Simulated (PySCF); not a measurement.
Positional isomers: azulene methoxy. Gas-phase values, no solvent. One relaxed conformer stands for each flexible species; it need not be the lowest. Strings in code marks are SMILES.

The numbers are results of PBE0-D4/def2-TZVP // PBE0-D4/def2-SVP (PySCF 2.14.0), not measurements. Delta-SCF ions had no search for a lower state. Excitations are Tamm–Dancoff values on a coarser integration grid. The basis has no diffuse functions, so Rydberg states are missing or too high.

```csv
species,S1–T1 gap (TDA) (eV),HOMO–LUMO gap (eV),vertical ionisation energy (Delta-SCF) (eV),S1 oscillator strength,HOMO (eV)
`COc1cc2cccccc-2c1` (C–O–C–C torsion 0°),0.52,3.91,7.28,0.006,-5.71
`c1c2ccc(OC)ccc-2cc1` (C–O–C–C torsion 0°),0.41,3.83,7.14,0.005,-5.58
`c1cc2cccc(cc-2c1)OC` (C–O–C–C torsion 180°),0.58,3.28,6.93,0.019,-5.37
```
